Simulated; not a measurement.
The geometry has D5d symmetry (within 0.05 Å) and had no frequency check at the DFT level, so a distortion to lower symmetry isn't ruled out.

Species: 1,12-H2-para-carborane (charge 0, multiplicity 1).

All values below come from PBE0-D3(BJ)/def2-SVP. No frequencies were computed at this level.

Input:
```yaml
crystal:
  periodic: [false, false, false]
  atoms:
    - { symbol: C, position_ang: [-0.732971, 1.178964, 0.663778] }
    - { symbol: B, position_ang: [0.533947, 1.54423, -0.417481] }
    - { symbol: B, position_ang: [-0.534168, -1.544185, 0.41735] }
    - { symbol: B, position_ang: [1.019153, -0.903492, 0.994523] }
    - { symbol: B, position_ang: [-1.018976, 0.903465, -0.994769] }
    - { symbol: B, position_ang: [0.85606, 0.84368, 1.182976] }
    - { symbol: B, position_ang: [-0.497826, -0.23009, 1.594795] }
    - { symbol: C, position_ang: [0.733155, -1.178893, -0.663668] }
    - { symbol: B, position_ang: [-0.856358, -0.843564, -1.182857] }
    - { symbol: B, position_ang: [0.497813, 0.229977, -1.594771] }
    - { symbol: B, position_ang: [1.656747, 0.193114, -0.24887] }
    - { symbol: B, position_ang: [-1.656723, -0.19309, 0.24902] }
    - { symbol: H, position_ang: [-1.24888, 2.008527, 1.130623] }
    - { symbol: H, position_ang: [0.810102, 2.667859, -0.624305] }
    - { symbol: H, position_ang: [-0.810082, -2.66786, 0.624248] }
    - { symbol: H, position_ang: [1.756076, -1.609245, 1.577987] }
    - { symbol: H, position_ang: [-1.7561, 1.609131, -1.578082] }
    - { symbol: H, position_ang: [1.342414, 1.510252, 2.020086] }
    - { symbol: H, position_ang: [-0.894806, -0.263981, 2.700617] }
    - { symbol: H, position_ang: [1.248801, -2.008512, -1.130694] }
    - { symbol: H, position_ang: [-1.342435, -1.510219, -2.020004] }
    - { symbol: H, position_ang: [0.894867, 0.263796, -2.700546] }
    - { symbol: H, position_ang: [2.809798, 0.20287, -0.47681] }
    - { symbol: H, position_ang: [-2.809807, -0.202733, 0.476856] }
basis:
  gaussian: { orbitals: def2-svp }
hamiltonian:
  xc: pbe0
  dispersion: d3bj
relax:
  max_steps: 150
```

Output:

```
Functional definition: PBE0
2607 factors; integrals over basis functions are off by at most 3.3e-4 eV
mean field evaluation 1: about -9011.8120 eV, gradient 5.3e1 eV
mean field evaluation 2: about -9004.5674 eV, gradient 7.9e1 eV
mean field evaluation 4: about -9019.9939 eV, gradient 3.0e0 eV
mean field evaluation 8: about -9020.2257 eV, gradient 7.4e-2 eV
mean field evaluation 16: about -9020.2257 eV, gradient 1.8e-5 eV
mean field -9020.22574798 eV, -331.4871821095 hartree, gradient 1.8e-5 eV, S^2 0.000000; 0 other end points of the search recorded, 0 dependent functions left out
reference -9020.22578588 eV, -331.4871835026 hartree; 37, 37 occupied and 191, 191 virtual orbitals, 2607 factors
relax step   1: F+E_penalty+E_count = -9021.11419033 eV  Δ(F+E_penalty+E_count) = +0.000e0 eV  max|allowed force component| = 6.989e-1 eV/Å  Δτ_max = 0.0000 Å  (27 SCF iters, accepted)
these checks for a lower state are left out or cut short: starts, cluster_reference, orbital_swaps, neighbouring_geometries, increment
2607 factors; integrals over basis functions are off by at most 3.3e-4 eV
mean field -9020.29979301 eV, -331.4899032143 hartree, gradient 1.0e-5 eV, S^2 0.000000; 0 other end points of the search recorded, 0 dependent functions left out
reference -9020.29983124 eV, -331.4899046193 hartree; 37, 37 occupied and 191, 191 virtual orbitals, 2607 factors
relax step   2: F+E_penalty+E_count = -9021.18625613 eV  Δ(F+E_penalty+E_count) = -7.207e-2 eV  max|allowed force component| = 1.609e-1 eV/Å  Δτ_max = 0.0245 Å  (31 SCF iters, accepted)
these checks for a lower state are left out or cut short: starts, cluster_reference, orbital_swaps, neighbouring_geometries, increment
2607 factors; integrals over basis functions are off by at most 3.3e-4 eV
mean field -9020.30561304 eV, -331.4901170964 hartree, gradient 1.0e-5 eV, S^2 0.000000; 0 other end points of the search recorded, 0 dependent functions left out
reference -9020.30565138 eV, -331.4901185056 hartree; 37, 37 occupied and 191, 191 virtual orbitals, 2607 factors
relax step   3: F+E_penalty+E_count = -9021.19156172 eV  Δ(F+E_penalty+E_count) = -5.306e-3 eV  max|allowed force component| = 3.981e-2 eV/Å  Δτ_max = 0.0051 Å  (31 SCF iters, accepted)
these checks for a lower state are left out or cut short: starts, cluster_reference, orbital_swaps, neighbouring_geometries, increment
2607 factors; integrals over basis functions are off by at most 3.2e-4 eV
mean field evaluation 32: about -9020.3056 eV, gradient 1.7e-1 eV
mean field -9020.30565771 eV, -331.4901187381 hartree, gradient 2.1e-5 eV, S^2 0.000000; 0 other end points of the search recorded, 0 dependent functions left out
reference -9020.30569605 eV, -331.4901201472 hartree; 37, 37 occupied and 191, 191 virtual orbitals, 2607 factors
relax step   4: F+E_penalty+E_count = -9021.19181893 eV  Δ(F+E_penalty+E_count) = -2.572e-4 eV  max|allowed force component| = 1.648e-2 eV/Å  Δτ_max = 0.0014 Å  (23 SCF iters, accepted)
these checks for a lower state are left out or cut short: starts, cluster_reference, orbital_swaps, neighbouring_geometries, increment
2607 factors; integrals over basis functions are off by at most 3.2e-4 eV
mean field -9020.30573848 eV, -331.4901217065 hartree, gradient 1.5e-5 eV, S^2 0.000000; 0 other end points of the search recorded, 0 dependent functions left out
reference -9020.30577683 eV, -331.4901231157 hartree; 37, 37 occupied and 191, 191 virtual orbitals, 2607 factors
relax step   5: F+E_penalty+E_count = -9021.19189599 eV  Δ(F+E_penalty+E_count) = -7.706e-5 eV  max|allowed force component| = 6.769e-3 eV/Å  Δτ_max = 0.0016 Å  (23 SCF iters, accepted)
2607 factors; integrals over basis functions are off by at most 3.2e-4 eV
mean field -9020.30573848 eV, -331.4901217065 hartree, gradient 1.5e-5 eV, S^2 0.000000; 1 other end points of the search recorded, 0 dependent functions left out
reference -9020.30577683 eV, -331.4901231157 hartree; 37, 37 occupied and 191, 191 virtual orbitals, 2607 factors
Total energy: -9021.19193433 eV, -331.5226888033 hartree
Atom 0 at    -0.724897     1.165857     0.656287 Å, force    -0.004327     0.006752     0.003850 eV/Å
Atom 1 at     0.533055     1.544960    -0.416577 Å, force     0.000293    -0.000677    -0.000204 eV/Å
Atom 2 at    -0.533078    -1.544960     0.416575 Å, force    -0.000131     0.000662     0.000277 eV/Å
Atom 3 at     1.019488    -0.904423     0.993682 Å, force    -0.000438     0.000501     0.000325 eV/Å
Atom 4 at    -1.019499     0.904424    -0.993690 Å, force     0.000315    -0.000514    -0.000156 eV/Å
Atom 5 at     0.855175     0.844573     1.183259 Å, force     0.000396    -0.000478    -0.000268 eV/Å
Atom 6 at    -0.498412    -0.228827     1.595004 Å, force     0.000265    -0.000496    -0.000023 eV/Å
Atom 7 at     0.724877    -1.165859    -0.656288 Å, force     0.004217    -0.006769    -0.003917 eV/Å
Atom 8 at    -0.855199    -0.844570    -1.183256 Å, force    -0.000250     0.000419     0.000192 eV/Å
Atom 9 at     0.498395     0.228827    -1.595006 Å, force    -0.000208     0.000498     0.000033 eV/Å
Atom 10 at     1.657013     0.191835    -0.249576 Å, force    -0.000063     0.000536     0.000208 eV/Å
Atom 11 at    -1.657030    -0.191840     0.249578 Å, force     0.000030    -0.000410    -0.000252 eV/Å
Atom 12 at    -1.244237     2.001142     1.126446 Å, force     0.002577    -0.004152    -0.002190 eV/Å
Atom 13 at     0.829200     2.682037    -0.640328 Å, force     0.000460     0.000249    -0.000421 eV/Å
Atom 14 at    -0.829201    -2.682039     0.640341 Å, force    -0.000515    -0.000249     0.000381 eV/Å
Atom 15 at     1.766024    -1.611391     1.604899 Å, force     0.000164     0.000019     0.000593 eV/Å
Atom 16 at    -1.766036     1.611406    -1.604886 Å, force    -0.000203    -0.000035    -0.000664 eV/Å
Atom 17 at     1.367536     1.511345     2.033911 Å, force     0.000529    -0.000043     0.000238 eV/Å
Atom 18 at    -0.895037    -0.282881     2.722156 Å, force     0.000003    -0.000444     0.000398 eV/Å
Atom 19 at     1.244177    -2.001154    -1.126473 Å, force    -0.002425     0.004192     0.002283 eV/Å
Atom 20 at    -1.367531    -1.511354    -2.033913 Å, force    -0.000626     0.000034    -0.000275 eV/Å
Atom 21 at     0.895034     0.282893    -2.722153 Å, force    -0.000052     0.000404    -0.000386 eV/Å
Atom 22 at     2.831669     0.221058    -0.473255 Å, force     0.000400     0.000420     0.000096 eV/Å
Atom 23 at    -2.831685    -0.221058     0.473264 Å, force    -0.000408    -0.000421    -0.000118 eV/Å
Dipole moment:    -0.000006    -0.000001    -0.000004 e Å
```

Cost: around 3 core-minutes (rough).
